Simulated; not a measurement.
The numbers below are computed, except where a source is named.
Task: Isoelectronic series with 45 electrons, all held in the configuration [Kr] 4d8 5s1, which need not be the ground one along the series. Code: a radial shooting solver on a logarithmic mesh with Libxc functionals. Model: scalar-relativistic Kohn-Sham, LDA (Slater exchange, Perdew-Wang correlation), spin-unpolarised, spherical densities, point nucleus. Total energies (hartree) and mean radii <r> (bohr):

ion,E (hartree),5s,4d,4p,4s
Rh,-4779.50163,3.253,1.596,1.081,0.9792
Cd3+,-5586.66853,2.206,1.169,0.9447,0.8713
Sb6+,-6465.45143,1.760,0.9591,0.8343,0.7805
Xe9+,-7416.64538,1.487,0.8234,0.7462,0.7053
La12+,-8441.3655,1.295,0.7254,0.6749,0.6424
Nd15+,-9540.9369,1.150,0.6500,0.6160,0.5892
Eu18+,-10716.8716,1.037,0.5899,0.5666,0.5437
Dy21+,-11970.8693,0.9437,0.5404,0.5244,0.5043
Tm24+,-13304.8296,0.8663,0.4990,0.4880,0.4698
Hf27+,-14720.8713,0.8006,0.4636,0.4562,0.4393
Re30+,-16221.3584,0.7438,0.4331,0.4282,0.4121
Pt33+,-17808.9338,0.6942,0.4063,0.4033,0.3877
Tl36+,-19486.5607,0.6504,0.3827,0.3810,0.3657
Po39+,-21257.5759,0.6113,0.3617,0.3609,0.3456
Fr42+,-23125.7552,0.5762,0.3429,0.3427,0.3273
Th45+,-25095.3983,0.5444,0.3259,0.3261,0.3104
Np48+,-27171.4370,0.5154,0.3105,0.3109,0.2948
Cm51+,-29359.5780,0.4888,0.2965,0.2970,0.2803
Es54+,-31666.4914,0.4643,0.2836,0.2841,0.2667
No57+,-34100.0676,0.4416,0.2718,0.2722,0.2540
Hs63+,-39387.1670,0.4005,0.2508,0.2508,0.2307

Estimate the row of Db60+.

Result: E (hartree) -36669.7746; 5s 0.4204; 4d 0.2609; 4p 0.2611; 4s 0.2420.

Run times: 22 timed runs behind this took 0.14 to 0.17 s of wall time each (median 0.15 s), on one thread (processor not recorded).
